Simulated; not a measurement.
Species: C₂H₉OSi₂, net charge 0, doublet state. It need not be the lowest isomer of its formula. 
Structure (B3LYP-D3(BJ)/def2-TZVP minimum search):
SMILES: [CH2][SiH2]O[SiH2]C
```xyz
14

C      2.7245     0.8325     0.2622
Si     1.5882    -0.5895     0.0418
O      0.0474    -0.0382     0.0129
Si    -1.5480    -0.3890    -0.1437
C     -2.5288     1.1905    -0.0437
H      3.8018     0.7139     0.3106
H      2.3723     1.8536     0.3542
H      1.7514    -1.5646     1.1519
H      1.8886    -1.3061    -1.2256
H     -1.7749    -1.0611    -1.4476
H     -1.9518    -1.3215     0.9383
H     -2.2399     1.8794    -0.8398
H     -2.3677     1.6889     0.9141
H     -3.5973     0.9849    -0.1439
```
Charge 0, spin multiplicity 2.

Atomisation energy built up term by term with the program (kcal/mol; UHF references for open shells; valence terms freeze the core; atomic spin-orbit terms are left out). Basis-set limits of correlation are two-point, X^-3; Hartree-Fock from the larger set.

```tsv
term	basis	kcal/mol
Hartree-Fock	cc-pV(Q+d)Z	924.27
CCSD correlation	CBS(cc-pV(T+d)Z,cc-pV(Q+d)Z)	[?]
(T)	CBS(cc-pV(T+d)Z,cc-pV(Q+d)Z)	[?]
core correlation	cc-pwCVTZ	2.33
scalar relativity (X2C)	cc-pVTZ-DK against cc-pVTZ	-2.17
sum: De		[?]
```

Question: Some entries are withheld; supply them.

Answer: 
- CCSD correlation, kcal/mol: 266.39
- (T), kcal/mol: 12.97
- sum: De, kcal/mol: 1203.8
